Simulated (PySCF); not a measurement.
**Finite-field polarisability of Rn²⁺ (radon, charge +2)**

[Xe] 4f14 5d10 6s2 6p4, high-spin 3P determinant. All numbers are calculated (PySCF 2.14, the spin-free X2C one-electron Hamiltonian (Gaussian nucleus), in x2c-TZVPPall with one added diffuse shell each of s, p, d, f type (12s8p7d4f, 99 functions)). Frozen: [Xe] 4f14 5d10. Energy changes in a uniform field (μhartree):

```tsv
axis	F (au)	HF	MP2	CCSD	CCSD(T)
x	0.0037	-102.013	-102.368	-102.286	-102.305
x	0.0074	-408.111	-409.531	-409.203	-409.278
y	0.0036	-101.628	-101.953	-101.606	-101.692
y	0.0072	-406.604	-407.908	-406.517	-406.860
```

By symmetry the remaining axis equals x.

Task: Derive α along x at CCSD(T) from the two fields.

Result: With ΔE = −αF²/2 − γF⁴/24, α = −(16 ΔE(F) − ΔE(2F))/(6F²) = 14.95 bohr³.

Task: And the mean polarisability at each level?

Result: The components xx, yy, zz at CCSD(T) are 14.95, 15.69, 14.95, the third axis being equal by symmetry to one of the two computed. Means: HF 15.16, MP2 15.21, CCSD 15.19, CCSD(T) 15.19 bohr³.

Spin-orbit coupling is strong in this species (close to jj coupling), so the high-spin LS determinant is a model state, not a physical level.
